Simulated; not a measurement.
Reactions of CH4Zn (`[CH3][ZnH]`).

Isolated molecules relaxed with PBE0-D4/def2-TZVP; ΔE leaves out vibrations. CCSD(T)/CBS adds triple-zeta CCSD(T) − MP2 to the extrapolated MP2 energy (def2 sets, frozen cores). This one scheme is used for every species, atoms too. Functionals use def2-TZVPP. Open shells (•) are unrestricted, without spin–orbit coupling. Spin–orbit coupling would lower the free atoms: a little for C. Bonds to Ga, Ge, Zn are less sure, by a few kJ/mol each and by 10 to 20 or more in all where they break to atoms, as the def2 sets lack core-valence functions. Scalar relativity is left out up to krypton. One conformer a species, not always the lowest.

```json
{"reaction": "`[CH3][ZnH]` + H–F → `[F][ZnH]` + CH₄", "CCSD/CBS(def2) (kJ/mol)": "-112", "ωB97X-V (kJ/mol)": "-115", "ωB97M-V (kJ/mol)": "-109", "r2SCAN-D4 (kJ/mol)": "-115", "CCSD(T)/CBS(def2) (kJ/mol)": "-108"}
{"reaction": "`[CH3][ZnH]` → C• + 4 H• + Zn (atom)", "CCSD/CBS(def2) (kJ/mol)": "1685", "ωB97X-V (kJ/mol)": "1716", "ωB97M-V (kJ/mol)": "1710", "r2SCAN-D4 (kJ/mol)": "1719", "CCSD(T)/CBS(def2) (kJ/mol)": "1702"}
{"reaction": "`[CH3][ZnH]` + `[SH][GaH2]` → `[ZnH][S][GaH2]` + CH₄", "CCSD/CBS(def2) (kJ/mol)": "-133", "ωB97X-V (kJ/mol)": "-127", "ωB97M-V (kJ/mol)": "-126", "r2SCAN-D4 (kJ/mol)": "-132", "CCSD(T)/CBS(def2) (kJ/mol)": "-133"}
{"reaction": "`[CH3][ZnH]` → `[CH2]` (triplet) + `[ZnH2]`", "CCSD/CBS(def2) (kJ/mol)": "455", "ωB97X-V (kJ/mol)": "472", "ωB97M-V (kJ/mol)": "466", "r2SCAN-D4 (kJ/mol)": "443", "CCSD(T)/CBS(def2) (kJ/mol)": "468"}
{"reaction": "`[CH3][ZnH]` + `[AlH2][SiH2][SiH3]` → `C[SiH2][SiH2][AlH2]` + `[ZnH2]`", "CCSD/CBS(def2) (kJ/mol)": "-7", "ωB97X-V (kJ/mol)": "-11", "ωB97M-V (kJ/mol)": "-12", "r2SCAN-D4 (kJ/mol)": "-10", "CCSD(T)/CBS(def2) (kJ/mol)": "-7"}
{"reaction": "`[CH3][ZnH]` + `OC(F)F` → `FC(F)[O][ZnH]` + CH₄", "CCSD/CBS(def2) (kJ/mol)": "-100", "ωB97X-V (kJ/mol)": "-100", "ωB97M-V (kJ/mol)": "-95", "r2SCAN-D4 (kJ/mol)": "-100", "CCSD(T)/CBS(def2) (kJ/mol)": "-99"}
{"reaction": "`[CH3][ZnH]` + `CO[CH2][GaH2]` → `CO[CH2][GaH][ZnH]` + CH₄", "CCSD/CBS(def2) (kJ/mol)": "-68", "ωB97X-V (kJ/mol)": "-61", "ωB97M-V (kJ/mol)": "-65", "r2SCAN-D4 (kJ/mol)": "-69", "CCSD(T)/CBS(def2) (kJ/mol)": "-68"}
{"reaction": "`[CH3][ZnH]` + `[OH][GeH3]` → `[ZnH][O][GeH3]` + CH₄", "CCSD/CBS(def2) (kJ/mol)": "-88", "ωB97X-V (kJ/mol)": "-86", "ωB97M-V (kJ/mol)": "-81", "r2SCAN-D4 (kJ/mol)": "-87", "CCSD(T)/CBS(def2) (kJ/mol)": "-88"}
{"reaction": "`[CH3][ZnH]` + `[OH][GeH]([OH])[OH]` → `C[O][GeH]([OH])[OH]` + `[ZnH2]`", "CCSD/CBS(def2) (kJ/mol)": "88", "ωB97X-V (kJ/mol)": "79", "ωB97M-V (kJ/mol)": "83", "r2SCAN-D4 (kJ/mol)": "85", "CCSD(T)/CBS(def2) (kJ/mol)": "90"}
{"reaction": "`[CH3][ZnH]` + `FC[SiH3]` → `FC[SiH2][ZnH]` + CH₄", "CCSD/CBS(def2) (kJ/mol)": "-43", "ωB97X-V (kJ/mol)": "-44", "ωB97M-V (kJ/mol)": "-44", "r2SCAN-D4 (kJ/mol)": "-47", "CCSD(T)/CBS(def2) (kJ/mol)": "-42"}
```

Largest T1 diagnostic: 0.018, for `[F][ZnH]`.

Wall times of runs on species here (2 to 13 atoms): PBE0-D4/def2-TZVPP single point (20 runs), 0.15 to 4.7 s each on 2 to 4 threads, plus one NVIDIA H100 GPU for one of the runs; r2SCAN-D4/def2-TZVPP single point (20 runs), 0.5 to 7 s each on 2 to 4 threads, plus one NVIDIA H100 GPU for one of the runs; wB97X-V/def2-TZVPP single point (20 runs), 0.4 to 10 s each on 2 to 4 threads, plus one NVIDIA H100 GPU for one of the runs; wB97M-V/def2-TZVPP single point (20 runs), 0.55 to 15 s each on 2 to 4 threads, plus one NVIDIA H100 GPU for one of the runs; CCSD(T)/def2-TZVPP single point (12 runs), 0.25 s to 6.3 min each on 2 to 4 threads; PBE0-D4/def2-TZVP vibrational analysis (18 runs), 1.2 s to 3.4 min each on 2 to 4 threads. They ran on various AMD EPYC, Arm Neoverse and Intel Xeon processors (where recorded). Some hosts and some GPUs were shared, so the times are rough. The program was a development build.
